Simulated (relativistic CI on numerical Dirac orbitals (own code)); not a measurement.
Line list: Electric-dipole lines, Rn⁷⁸⁺

Computed by Dirac-Coulomb-Breit CI, KLI orbitals optimised for each configuration, model QED (radiative potential, 1s self-energy scaled to tabulated hydrogen-like ionisation energies), unscaled Slater integrals (own radial code, finite nucleus).

CI space (outside the closed core 1s2): 2s²2p⁴, 2s2p⁵, 2p⁶, 2s²2p³3s, 2p⁵3s, 2s²2p³3p, 2p⁵3p, 2s²2p³3d, 2p⁵3d, 2s2p⁴3s, 2s2p⁴3p, 2s2p⁴3d, 2s²2p³4s, 2s²2p³4p, 2s²2p³4d, 2s²2p³4f, 2s²2p²3s², 2s²2p²3s3p, 2s²2p³5s, 2s²2p²3s3d, 2s²2p³5p, 2s²2p²3p², 2s2p⁴4s, 2s²2p³5d, 2s²2p³5f, 2s²2p³5g, 2s2p⁴4p, 2s²2p²3p3d, 2s2p⁴4d, 2s2p⁴4f, 2s2p³3s², 2s²2p²3d², 2s2p³3s3p, 2s2p³3s3d, 2s2p³3p², 2s2p³3p3d. Levels of other configurations are missing.

| λ vac (nm) | Lower | Upper | A (s⁻¹) | E lower (eV) | E upper (eV) |
| --- | --- | --- | --- | --- | --- |
| 0.07210 | 2s²2p⁴ ³P2 [1] | 2s²2p³4d ³D°3 [129] | 1.55e+15 | 0.0 | 17196.1 |
| 0.07894 | 2s²2p⁴ ¹D2 [4] | 2s²2p³3d ³F°3 [166] | 2.68e+15 | 2859.9 | 18566.5 |
| 0.07910 | 2s²2p⁴ ³P2 [1] | 2s²2p³3d ³P°1 [68] | 3.38e+15 | 0.0 | 15673.5 |
| 0.07914 | 2s²2p⁴ ³P2 [1] | 2s²2p³3d ³D°2 [67] | 3.26e+15 | 0.0 | 15666.3 |
| 0.07915 | 2s²2p⁴ ¹S0 [2] | 2s²2p³3d ³D°1 [70] | 3.45e+15 | 77.0 | 15741.3 |
| 0.07916 | 2s²2p⁴ ³P2 [1] | 2s²2p³3d ³F°3 [66] | 3.00e+15 | 0.0 | 15662.4 |
| 0.07924 | 2s2p⁵ ³P°2 [5] | 2s2p⁴3d ³D2 [200] | 3.17e+15 | 3363.0 | 19009.9 |
| 0.07926 | 2s2p⁵ ³P°2 [5] | 2s2p⁴3d ³F3 [199] | 2.34e+15 | 3363.0 | 19005.7 |
| 0.07927 | 2s2p⁵ ³P°2 [5] | 2s2p⁴3d ³P1 [198] | 3.36e+15 | 3363.0 | 19004.3 |
| 0.07927 | 2s2p⁵ ¹P°1 [6] | 2s2p⁴3d ³P1 [214] | 3.51e+15 | 3468.9 | 19109.5 |
| 0.07930 | 2s2p⁵ ¹P°1 [6] | 2s2p⁴3d ³F2 [212] | 3.31e+15 | 3468.9 | 19102.9 |
| 0.08205 | 2s²2p⁴ ³P2 [1] | 2s2p⁴3p ³D°3 [44] | 9.81e+14 | 0.0 | 15110.9 |
| 0.09482 | 2s²2p⁴ ³P1 [3] | 2s²2p³3d ³P°2 [81] | 1.76e+15 | 2841.6 | 15916.7 |
| 0.09493 | 2s²2p⁴ ¹D2 [4] | 2s²2p³3d ³F°3 [82] | 1.98e+15 | 2859.9 | 15920.6 |
| 0.09499 | 2s²2p⁴ ³P0 [7] | 2s²2p³3d ¹P°1 [175] | 3.90e+15 | 5741.4 | 18794.1 |
| 0.09502 | 2s2p⁵ ³P°2 [5] | 2s2p⁴3d ³D3 [111] | 2.50e+15 | 3363.0 | 16411.3 |
| 0.09511 | 2s2p⁵ ³P°1 [9] | 2s2p⁴3d ³D2 [250] | 4.30e+15 | 6264.0 | 19300.0 |
| 0.09515 | 2s²2p⁴ ³P1 [3] | 2s²2p³3d ³S°1 [78] | 2.53e+15 | 2841.6 | 15872.1 |
| 0.09523 | 2s²2p⁴ ¹D2 [4] | 2s²2p³3d ¹D°2 [80] | 3.57e+15 | 2859.9 | 15879.5 |
| 0.09525 | 2s²2p⁴ ³P1 [3] | 2s²2p³3d ³D°2 [77] | 3.32e+15 | 2841.6 | 15858.7 |
| 0.09525 | 2s²2p⁴ ¹D2 [4] | 2s²2p³3d ¹F°3 [79] | 3.15e+15 | 2859.9 | 15876.6 |
| 0.09526 | 2s²2p⁴ ³P2 [1] | 2s²2p³3d ³D°3 [25] | 4.37e+15 | 0.0 | 13015.0 |
| 0.09540 | 2s²2p⁴ ³P2 [1] | 2s²2p³3d ³D°2 [24] | 1.94e+15 | 0.0 | 12996.8 |
| 0.09555 | 2s2p⁵ ¹P°1 [6] | 2s2p⁴3d ¹D2 [114] | 4.51e+15 | 3468.9 | 16444.3 |
| 0.09566 | 2s2p⁵ ³P°0 [8] | 2s2p⁴3d ³D1 [235] | 3.25e+15 | 6221.8 | 19182.5 |
| 0.09566 | 2s2p⁵ ³P°1 [9] | 2s2p⁴3d ¹P1 [243] | 3.52e+15 | 6264.0 | 19224.6 |
| 0.09568 | 2s2p⁵ ¹P°1 [6] | 2s2p⁴3d ¹P1 [113] | 2.98e+15 | 3468.9 | 16427.0 |
| 0.09569 | 2s2p⁵ ³P°2 [5] | 2s2p⁴3d ³P2 [108] | 3.55e+15 | 3363.0 | 16319.2 |
| 0.09570 | 2s²2p⁴ ¹S0 [2] | 2s²2p³3d ³D°1 [26] | 2.70e+15 | 77.0 | 13031.8 |
| 0.09576 | 2p⁶ ¹S0 [10] | 2p⁵3d ¹P°1 [274] | 5.63e+15 | 6877.9 | 19824.8 |
| 0.09580 | 2s2p⁵ ³P°2 [5] | 2s2p⁴3d ³D3 [106] | 2.52e+15 | 3363.0 | 16304.9 |
| 0.27299 | 2s²2p³3p ³D3 [15] | 2s²2p³4d ³F°4 [127] | 2.72e+14 | 12642.8 | 17184.5 |
| 0.27995 | 2s²2p³3d ³G°4 [65] | 2s²2p³4f ³H5 [316] | 5.28e+14 | 15643.3 | 20072.1 |
| 0.27997 | 2s²2p³3d ³D°2 [19] | 2s²2p³4f ³F3 [131] | 4.37e+14 | 12787.3 | 17215.7 |
| 0.28041 | 2s²2p³3d ³F°3 [20] | 2s²2p³4f ³G4 [132] | 5.27e+14 | 12796.5 | 17218.0 |
| 0.28973 | 2s²2p³3d ⁵D°4 [71] | 2s²2p³4f ⁵F5 [323] | 5.38e+14 | 15808.3 | 20087.6 |
| 0.28982 | 2s²2p³3d ³F°4 [73] | 2s²2p³4f ³G5 [328] | 4.63e+14 | 15832.7 | 20110.6 |
| 0.28989 | 2s2p⁴3d ⁵F5 [103] | 2s2p⁴4f ⁵G°6 [375] | 5.43e+14 | 16256.2 | 20533.1 |
| 0.28996 | 2s²2p³3d ³G°5 [74] | 2s²2p³4f ³H6 [327] | 5.44e+14 | 15834.0 | 20109.9 |
| 0.29014 | 2s²2p³3d ³F°4 [23] | 2s²2p³4f ³G5 [136] | 5.49e+14 | 12982.2 | 17255.5 |
| 0.29111 | 2s²2p³3d ³D°2 [24] | 2s²2p³4f ³F3 [137] | 4.51e+14 | 12996.8 | 17255.8 |
| 0.29244 | 2s²2p³3d ³D°3 [25] | 2s²2p³4f ³F4 [135] | 4.90e+14 | 13015.0 | 17254.7 |
| 0.29320 | 2s²2p³3d ³D°1 [26] | 2s²2p³4f ¹D2 [138] | 4.39e+14 | 13031.8 | 17260.4 |
| 0.63387 | 2s²2p³4f ³G4 [132] | 2s²2p³5g ³H°5 [232] | 1.62e+14 | 17218.0 | 19174.0 |
| 0.64241 | 2s²2p³4f ³G5 [136] | 2s²2p³5g ³H°6 [238] | 1.66e+14 | 17255.5 | 19185.5 |

Terms are leading LS components. Brackets give the number of a level in order of energy, since labels repeat. The list gives strong lines, with weight on those to low levels, without lines whose two gauges differ by over a factor of 2.5, among the lowest 400 of 1883 levels, so that lines to higher ones, which can be the strongest, are missing. Levels whose partners in the same complex of configurations lie outside the list can be far off, and so can their lines. Rates are taken at the computed energies, electric ones in the length gauge.

At this charge energies of transitions that change n are usually good to better than 1 %, and those within a shell (Δn = 0) to a few per cent.

LS names give the leading component of a level, which can be under half, so a name can repeat, a term be missing and a line seem to break the LS rules.

Cost: the calculation behind this needed 3.8 s (wall time) on one thread (processor not recorded).
